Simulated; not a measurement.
Reactions of C$_{2}$H$_{6}$F$_{2}$Si$_{2}$, SMILES `C=C[SiH2][SiH](F)F`.

Isolated molecules relaxed with PBE0-D4/def2-TZVP; ΔE leaves out vibrations. CBS: MP2 limit from def2 TZ/QZ plus the TZ coupled-cluster correction, frozen cores. This one scheme is used for every species. Functionals use def2-TZVPP. For Br, Ge, Se outer-core shells are correlated without core-valence functions, which leaves a few kJ/mol of doubt a bond. Scalar relativity is left out up to krypton. Each species was taken in one conformer, which may not be the lowest.

```csv
reaction,r2SCAN-D4 (kcal/mol),B2PLYP (kcal/mol),HF/CBS(def2) (kcal/mol),CCSD(T)/CBS(def2) (kcal/mol)
`C=C[SiH2][SiH](F)F` + `F[SiH](F)S` → `C=C[SiH2]S[SiH](F)F` + `F[SiH2]F`,-19.3,-19.2,-20.3,-20.4
`C=C[SiH2][SiH](F)F` + HCl → `F[SiH](F)Cl` + `C=C[SiH3]`,-27.9,-28.8,-32.3,-28.0
`C=C[SiH2][SiH](F)F` + `C=C(N)S` → `C=CNC(=C)S` + `F[SiH](F)[SiH3]`,6.0,7.1,9.2,8.8
`C=C[SiH2][SiH](F)F` + HCl → `C=C[SiH2]Cl` + `F[SiH2]F`,-25.5,-27.6,-31.8,-26.8
`C=C[SiH2][SiH](F)F` + silanol → `C=C[SiH2]O[SiH3]` + `F[SiH2]F`,-27.7,-30.2,-36.5,-29.8
`C=C[SiH2][SiH](F)F` + `[SH][GeH3]` → `F[SiH](F)[S][GeH3]` + `C=C[SiH3]`,-20.2,-20.0,-21.0,-20.6
`C=C[SiH2][SiH](F)F` + HBr → `F[SiH](F)Br` + `C=C[SiH3]`,-25.6,-26.4,-29.5,-26.3
`C=C[SiH2][SiH](F)F` + `F[Si](F)(F)[SeH]` → `C=C[Se][Si](F)(F)F` + `F[SiH](F)[SiH3]`,9.3,9.3,10.9,9.3
```

Largest T1 diagnostic: 0.013, for `F[SiH](F)[SiH3]`.

Wall-clock times of runs on species here (2 to 13 atoms): PBE0-D4/def2-TZVPP single point (19 runs), 0.2 to 4.6 s each on 2 to 4 threads, plus one NVIDIA H100 GPU for 3 of the runs; PBE0-D4/def2-TZVP vibrational analysis (15 runs), 1.5 s to 3.6 min each on 2 to 4 threads. They ran on various AMD EPYC, Arm Neoverse and Intel Xeon processors (where recorded). Some hosts and some GPUs were shared, so the times are rough. The program was a development build.
